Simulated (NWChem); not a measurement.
```json
[
 {"": "A", "SMILES": "[Cl][Al]([OH])[F]", "formula": "AlHOClF", "geometry optimised at": "PBE0/def2-SVP"},
 {"": "B", "SMILES": "[F][Sn]([F])([F])[I]", "formula": "SnIF3", "geometry optimised at": "PBE0/def2-SVP"},
 {"": "C", "SMILES": "[BiH2][CH3]", "formula": "CH5Bi", "geometry optimised at": "PBE-D3(BJ)/def2-SVP"},
 {"": "D", "SMILES": "C[N+]#[C-]->[Au][OH]", "formula": "C2H4AuNO", "geometry optimised at": "PBE0/def2-SVP"}
]
```

Q: Rank by dipole moment, lowest first, as NWChem gives it at M06/def2-SVP; def2 core potentials past Kr. Flexible species stand in one conformer each, which need not be the lowest.

A: C (1.20 D), A (1.77 D), B (3.52 D), D (7.79 D)
